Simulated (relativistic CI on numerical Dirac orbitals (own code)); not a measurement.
## Forbidden lines of Md⁹²⁺

Calculated at this level of theory: Dirac-Coulomb-Breit CI, separate exchange-only KLI orbitals for each configuration, a model potential for QED, unscaled Slater integrals (own radial code, finite nucleus).

Configurations in the expansion (outside the closed core 1s2): 2s2.2p5, 2s.2p6, 2s2.2p4.3s, 2s2.2p4.3p, 2s2.2p4.3d, 2p6.3s, 2p6.3p, 2p6.3d, 2s.2p5.3s, 2s.2p5.3p, 2s2.2p4.4s, 2s.2p5.3d, 2s2.2p4.4p, 2s2.2p4.4d, 2s2.2p4.4f, 2s2.2p3.3s2. Levels of other configurations are missing.

```tsv
λ vac (Å)	Lower	Upper	Type	A (s⁻¹)	E lower (eV)	E upper (eV)
0.5064	2s2.2p5 2P°_3/2 [1]	2s2.2p4.3d 2D_5/2 [94]	M2	8.00e+11	0.0	24481.6
0.5071	2s2.2p5 2P°_3/2 [1]	2s2.2p4.3d 4D_7/2 [90]	M2	7.38e+11	0.0	24447.3
0.5151	2s2.2p5 2P°_3/2 [1]	2s2.2p4.4f 2D°_5/2 [80]	E2	4.74e+13	0.0	24069.9
0.5151	2s2.2p5 2P°_3/2 [1]	2s2.2p4.4f 2D°_3/2 [79]	E2	2.98e+13	0.0	24069.1
0.5151	2s2.2p5 2P°_3/2 [1]	2s2.2p4.4f 2F°_7/2 [78]	E2	4.19e+13	0.0	24068.9
0.5167	2s2.2p5 2P°_3/2 [1]	2s2.2p4.4f 4D°_1/2 [74]	E2	2.23e+13	0.0	23995.7
0.5170	2s2.2p5 2P°_3/2 [1]	2s2.2p4.3p 2P°_1/2 [69]	E2	2.21e+12	0.0	23983.3
0.5189	2s2.2p5 2P°_3/2 [1]	2s2.2p4.3p 2D°_5/2 [63]	E2	7.20e+12	0.0	23893.9
0.5190	2s2.2p5 2P°_3/2 [1]	2s2.2p4.3p 2P°_3/2 [61]	M1	1.18e+12	0.0	23888.5
0.5194	2s2.2p5 2P°_3/2 [1]	2s2.2p4.3p 2F°_7/2 [60]	E2	9.66e+12	0.0	23872.6
0.5195	2s2.2p5 2P°_3/2 [1]	2s2.2p4.3p 2D°_3/2 [59]	E2	9.05e+12	0.0	23868.3
0.5195	2s2.2p5 2P°_3/2 [1]	2s2.2p4.3p 2P°_1/2 [58]	E2	3.64e+12	0.0	23866.4
0.5196	2s2.2p5 2P°_3/2 [1]	2s2.2p4.3p 4D°_5/2 [57]	E2	2.63e+12	0.0	23861.0
0.5223	2s2.2p5 2P°_3/2 [1]	2s2.2p4.4p 2P°_3/2 [51]	E2	3.91e+12	0.0	23739.6
0.6814	2s2.2p5 2P°_1/2 [2]	2s2.2p4.3d 2D_5/2 [94]	M2	4.47e+11	6286.6	24481.6
0.6819	2s2.2p5 2P°_1/2 [2]	2s2.2p4.3d 2F_5/2 [93]	M2	1.38e+12	6286.6	24468.7
0.6841	2s2.2p5 2P°_3/2 [1]	2s2.2p4.3d 2F_7/2 [21]	M2	1.56e+12	0.0	18124.3
0.7037	2s2.2p5 2P°_3/2 [1]	2s2.2p4.3p 2P°_3/2 [13]	E2	1.12e+13	0.0	17618.4
0.7042	2s2.2p5 2P°_1/2 [2]	2s2.2p4.3p 2D°_5/2 [63]	E2	6.69e+12	6286.6	23893.9
0.7044	2s2.2p5 2P°_1/2 [2]	2s2.2p4.3p 2P°_3/2 [61]	E2	5.85e+12	6286.6	23888.5
0.7068	2s2.2p5 2P°_3/2 [1]	2s2.2p4.3p 2P°_1/2 [12]	E2	3.34e+12	0.0	17541.2
0.7069	2s2.2p5 2P°_3/2 [1]	2s2.2p4.3p 2D°_5/2 [11]	E2	3.51e+12	0.0	17539.5
0.7069	2s2.2p5 2P°_3/2 [1]	2s2.2p4.3p 4D°_7/2 [10]	E2	3.41e+12	0.0	17538.3
0.7815	2s2.2p5 2P°_1/2 [2]	2s2.2p4.3p 2P°_3/2 [33]	M1	4.45e+11	6286.6	22150.7
0.7815	2s2.2p5 2P°_1/2 [2]	2s2.2p4.3p 2P°_3/2 [33]	E2	3.46e+12	6286.6	22150.7
0.7827	2s2.2p5 2P°_3/2 [1]	2s2.2p4.3p 2P°_1/2 [9]	E2	7.99e+12	0.0	15840.1
0.7859	2s2.2p5 2P°_1/2 [2]	2s2.2p4.3p 2F°_5/2 [32]	E2	6.24e+12	6286.6	22063.2
0.7863	2s2.2p5 2P°_1/2 [2]	2s2.2p4.3p 4D°_3/2 [31]	M1	5.60e+11	6286.6	22054.1
0.7863	2s2.2p5 2P°_1/2 [2]	2s2.2p4.3p 4D°_3/2 [31]	E2	2.81e+12	6286.6	22054.1
0.7865	2s2.2p5 2P°_1/2 [2]	2s2.2p4.3p 4P°_1/2 [30]	M1	1.01e+12	6286.6	22049.7
0.7876	2s2.2p5 2P°_3/2 [1]	2s2.2p4.3p 4P°_3/2 [8]	M1	1.50e+12	0.0	15741.3
0.7876	2s2.2p5 2P°_3/2 [1]	2s2.2p4.3p 4P°_3/2 [8]	E2	3.12e+12	0.0	15741.3
0.7877	2s2.2p5 2P°_3/2 [1]	2s2.2p4.3p 2D°_5/2 [7]	E2	1.08e+13	0.0	15740.1
1.9344	2s2.2p4.3p 4P°_3/2 [8]	2s2.2p4.3p 2P°_3/2 [33]	M1	1.07e+12	15741.3	22150.7
1.9542	2s2.2p4.3d 2F_7/2 [21]	2s2.2p4.3d 2F_5/2 [93]	M1	1.29e+12	18124.3	24468.7
1.9554	2s2.2p4.3d 4F_9/2 [20]	2s2.2p4.3d 2G_9/2 [91]	M1	8.34e+11	18123.5	24463.9
1.9572	2s2.2p4.3d 2F_7/2 [15]	2s2.2p4.3d 2G_7/2 [83]	M1	8.76e+11	17753.7	24088.3
1.9590	2s2.2p4.3p 2D°_5/2 [11]	2s2.2p4.3p 2D°_3/2 [59]	M1	1.42e+12	17539.5	23868.3
1.9606	2s2.2p4.3d 4F_9/2 [20]	2s2.2p4.3d 4D_7/2 [90]	M1	8.64e+11	18123.5	24447.3
1.9608	2s2.2p4.3p 2D°_5/2 [7]	2s2.2p4.3p 2F°_5/2 [32]	M1	9.48e+11	15740.1	22063.2
1.9609	2s2.2p4.3p 4D°_7/2 [10]	2s2.2p4.3p 4D°_5/2 [57]	M1	1.14e+12	17538.3	23861.0
1.9636	2s2.2p4.3p 2D°_5/2 [7]	2s2.2p4.3p 4D°_3/2 [31]	M1	1.47e+12	15740.1	22054.1
1.9654	2s2.2p4.3p 4P°_3/2 [8]	2s2.2p4.3p 4P°_1/2 [30]	M1	1.71e+12	15741.3	22049.7
1.9722	2s2.2p5 2P°_3/2 [1]	2s2.2p5 2P°_1/2 [2]	M1	2.01e+12	0.0	6286.6
1.9774	2s2.2p4.3p 2P°_3/2 [13]	2s2.2p4.3p 2P°_3/2 [61]	M1	1.13e+12	17618.4	23888.5
```

Terms are leading LS components. Brackets give the number of a level in order of energy, since labels repeat. The list gives strong lines, with weight on those to low levels, among the lowest 187 of 205 levels, so that lines to higher ones, which can be the strongest, are missing. Levels whose partners in the same complex of configurations lie outside the list can be far off, and so can their lines. Rates are taken at the computed energies, electric ones in the length gauge.

At this charge energies of transitions that change n are usually good to better than 1 %, and those within a shell (Δn = 0) to a few per cent.

LS names give the leading component of a level, which can be under half, so a name can repeat, a term be missing and a line seem to break the LS rules.

The run behind this took 0.4 s of wall time on one thread (processor not recorded).
